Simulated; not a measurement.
Results at the PBE0-D4/def2-TZVP geometry: HOMO energy (PBE0/def2-TZVPP) -6.40 eV; size of the dipole moment (PBE/def2-TZVPP) 1.40 D; size of the dipole moment (ωB97M-V/def2-TZVPP) 1.44 D.

Each molecule was computed in one conformer, which needn't be the lowest.

(1) Which molecule gave them?
A. `BO[SiH]([SiH3])Cl`
B. `C#CNCN`
C. `CNC1C=N1`
D. `CC1N=C1N`

Answers

(1) C. The others give `C#CNCN`: -6.30, 1.92, 1.80; `CC1N=C1N`: -6.90, 3.69, 3.73; `BO[SiH]([SiH3])Cl`: -8.32, 1.27, 1.33.

Wall-clock time of a run on species here: PBE0-D4/def2-TZVP vibrational analysis, 94 s. It ran on 4 threads (processor not recorded). Development build of the program.
